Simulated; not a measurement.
Results of a calculation; reference values are marked as such.
The silicon ion Si3+, 11 electrons, occupied as [He] 2s2 2p4 3s1 3d2 (not the ground configuration). Code: a radial shooting solver on a logarithmic mesh with Libxc functionals. Model: non-relativistic Kohn-Sham, AM05, spin-unpolarised, spherical densities, point nucleus.

Normalised radial functions P(r) = r R(r), r in bohr:

r	2s	2p	3d
0.007306	0.1881	0.0048	0.0000
0.009287	0.2325	0.0077	0.0000
0.01181	0.2850	0.0122	0.0000
0.01501	0.3458	0.0192	0.0000
0.01908	0.4140	0.0302	0.0001
0.02406	0.4846	0.0464	0.0001
0.03059	0.5576	0.0717	0.0003
0.03889	0.6222	0.1096	0.0006
0.04943	0.6653	0.1650	0.0012
0.06284	0.6691	0.2440	0.0022
0.07989	0.6116	0.3529	0.0043
0.1007	0.4762	0.4909	0.0079
0.1281	0.2375	0.6681	0.0146
0.1628	-0.1019	0.8722	0.0263
0.207	-0.5138	1.0828	0.0460
0.2631	-0.9342	1.2646	0.0780
0.3318	-1.2605	1.3686	0.1250
0.4218	-1.4216	1.3591	0.1950
0.5363	-1.3505	1.2104	0.2891
0.6817	-1.0743	0.9445	0.4048
0.8667	-0.7006	0.6274	0.5312
1.093	-0.3723	0.3511	0.6444
1.389	-0.1481	0.1527	0.7225
1.766	-0.0421	0.0494	0.7207
2.245	-0.0078	0.0110	0.6163
2.854	-0.0009	0.0015	0.4349
3.6	-0.0001	0.0001	0.2480
4.576	0.0000	0.0000	0.1040
5.818	0.0000	0.0000	0.0301

2s: eigenvalue -217.16 eV, 1 radial node at r = 0.152 bohr, <r> = 0.539 bohr, 90 % of the charge inside 0.840 bohr. 2p: eigenvalue -177.44 eV, 0 radial nodes, <r> = 0.491 bohr, 90 % of the charge inside 0.811 bohr. 3d: eigenvalue -26.486 eV, 0 radial nodes, <r> = 1.90 bohr, 90 % of the charge inside 2.97 bohr.

Cost: the calculation behind this took 0.05 s of wall time on one thread of Arm Neoverse V2. The host was shared with other jobs, which can slow a run.
